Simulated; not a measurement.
Values are calculated unless marked as measured or tabulated.
All-electron atom: Ta II in [Xe] 4f14 5d2 6s2 (not the ground configuration). Code: a radial shooting solver on a logarithmic mesh with Libxc functionals. Model: scalar-relativistic Kohn-Sham, r2SCAN, spin-polarised, spherical densities, finite nucleus; open shells are filled with parallel spins first (spin-orbit coupling, left out, can overturn this in heavy ions); meta-GGA in the generalised Kohn-Sham scheme; Fermi nuclear charge, rms radius 5.3507 fm.

Local quantities along the radius. ELF = 1/(1 + alpha^2) is the electron localisation function; alpha = (tau - tau_W)/tau_unif compares the Pauli kinetic energy density with that of the uniform gas (summed over spins). tau is taken from the large components.

```
   r/bohr * ELF (the largest magnitude, 0.999, reaches the edge; | marks zero)
  0.00126 |                                                      *
 0.001708 |                                                      *
 0.002314 |                                                      *
 0.003137 |                                                      *
 0.004251 |                                                      *
 0.005761 |                                                      *
 0.007808 |                                                     *
  0.01058 |                                                    *
  0.01434 |                                             *
  0.01944 |                             *
  0.02634 |                 *
   0.0357 |                        *
  0.04838 |                                      *
  0.06557 |                                      *
  0.08887 |                      *
   0.1204 |                      *
   0.1632 |                                      *
   0.2212 |                              *
   0.2998 |              *
   0.4063 |                                   *
   0.5507 |                                   *
   0.7463 |                    *
    1.011 |                       *
    1.371 |                              *
    1.858 |                *
    2.518 |               *
    3.412 |                               *
    4.625 |                               *
    6.268 |         *
    8.495 *
```

On this mesh the ELF has minima near r = 0.026, 0.10, 0.30, 0.87, 2.2 bohr, which separate the shells, and maxima near 0.056 (0.74), 0.19 (0.71), 0.47 (0.71), 1.4 (0.56), 4.0 (0.63).

Time and hardware: the run behind this needed 0.27 s of wall time on one thread of AMD EPYC 7R43. The host was shared with other jobs.
